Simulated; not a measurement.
Dibenziodolium hydroxide, `[OH-].c1ccc2c(c1)[I+]c1ccccc1-2`. Charge 0, multiplicity 1. Geometry PBE0-D4/def2-SVP, basis def2-TZVP.

Cartesian coordinates in Å:
```
O 2.939 -2.664 0.882
H 3.004 -2.637 1.847
C 1.050 3.388 -1.068
C -0.341 3.251 -1.046
C -0.924 2.043 -0.679
C -0.115 0.954 -0.328
C 1.277 1.103 -0.354
C 1.863 2.310 -0.720
I 2.354 -0.695 0.247
C 0.347 -1.343 0.393
C 0.040 -2.641 0.758
C -1.307 -2.994 0.827
C -2.294 -2.052 0.529
C -1.951 -0.757 0.153
C -0.605 -0.370 0.071
H 1.500 4.341 -1.358
H -0.975 4.097 -1.318
H -2.013 1.951 -0.666
H 2.952 2.422 -0.738
H 0.868 -3.327 0.958
H -1.585 -4.011 1.111
H -3.348 -2.333 0.585
H -2.736 -0.036 -0.085
```

```json
{"run": "A", "HOMO (eV)": "-5.90", "LUMO (eV)": "-1.99"}
{"run": "B", "HOMO (eV)": "-7.42", "LUMO (eV)": "-0.48"}
{"run": "C", "HOMO (eV)": "-6.75", "LUMO (eV)": "-1.43"}
{"run": "D", "HOMO (eV)": "-5.62", "LUMO (eV)": "-2.19"}
{"run": "E", "HOMO (eV)": "-5.84", "LUMO (eV)": "-2.08"}
```

In the def2 sets I takes a core potential; there is no spin–orbit coupling.

Question: The runs used B97M-V, BHLYP, PBE, PBE0, r2SCAN. Estimate which is which.

Answer: A B97M-V (0 % exact exchange); B BHLYP (50 % exact exchange); C PBE0 (25 % exact exchange); D PBE (0 % exact exchange); E r2SCAN (0 % exact exchange). Exact exchange lowers occupied and raises empty levels; among semilocal functionals meta-GGAs tend to open the gap a little, and such runs are hard to tell apart. The gap grows from 3.44 eV (PBE) to 6.94 eV (BHLYP).

Cost: 5 timed runs behind this (inputs of 23 atoms) needed 13 to 49 s of wall time each (median 45 s), on 4 threads of Arm Neoverse V2. Among them: PBE0-D4/def2-TZVP single point, 45 s; B97M-V/def2-TZVP single point, 49 s. Launch command: `dft run in.yaml --threads 4 --pin off --events-out ev --progress --plain --max-ram 6963MiB`. Each time covers all that its run computed. The hosts were shared with other jobs. The program was a development build.
